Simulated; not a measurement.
`F[SiH]([SeH])O[SiH3]`. The species carries charge 0 and has multiplicity 1.

```xyz
10

F    -2.2922    1.1123   -0.5510
Si   -1.2466    0.5876    0.5248
Se    0.1871    2.2443    1.0978
O    -0.4942   -0.6801   -0.1346
Si    0.9762   -1.3172   -0.5080
H    -1.9842    0.1904    1.7372
H     0.6403    2.3993   -0.2920
H     1.7851   -0.3206   -1.2542
H     0.7395   -2.5100   -1.3535
H     1.6890   -1.7058    0.7335
```

Problem. What are the harmonic wavenumbers in cm⁻¹ at PBE0-D4/def2-TZVP (finite differences of forces, unscaled)? (Best estimate.)

Solution. Computed: 33, 42, 70, 133, 212, 239, 317, 394, 623, 633, 727, 733, 824, 851, 914, 953, 955, 980, 1129, 2232, 2241, 2254, 2278, 2438.

Problem. Is this a minimum?

Solution. Yes, all 24 modes are real.

Problem. Give the ideal-gas thermochemistry at 298.15 K and 1 bar (rigid rotor, harmonic oscillator; point group C1, symmetry number 1).

Solution. Zero-point energy 132.8 kJ/mol; H(298) − E = 157.9 kJ/mol; entropy 405.6 J/(mol·K), of which translation 173.3, rotation 122.4, vibration 109.8; G(298) − E = 37.0 kJ/mol. Modes under 100 cm⁻¹ are hindered rotations or soft bends, so the harmonic entropy is rough.

Problem. And at 400, 500, 600, 800 and 1000 K?

Solution. 
```json
{"T (K)": "400", "H − E (kJ/mol)": "171.4", "S (J/mol/K)": "444.4", "G − E (kJ/mol)": "-6.3"}
{"T (K)": "500", "H − E (kJ/mol)": "186.4", "S (J/mol/K)": "477.9", "G − E (kJ/mol)": "-52.5"}
{"T (K)": "600", "H − E (kJ/mol)": "202.8", "S (J/mol/K)": "507.6", "G − E (kJ/mol)": "-101.8"}
{"T (K)": "800", "H − E (kJ/mol)": "238.4", "S (J/mol/K)": "558.7", "G − E (kJ/mol)": "-208.6"}
{"T (K)": "1000", "H − E (kJ/mol)": "276.9", "S (J/mol/K)": "601.6", "G − E (kJ/mol)": "-324.7"}
```

Wall-clock times of runs on this molecule (10 atoms): PBE0-D4/def2-TZVP vibrational analysis, 2.3 min; PBE0-D4/def2-TZVP relaxation, 2.9 min. They ran on 4 threads (processor not recorded). The program was a development build.
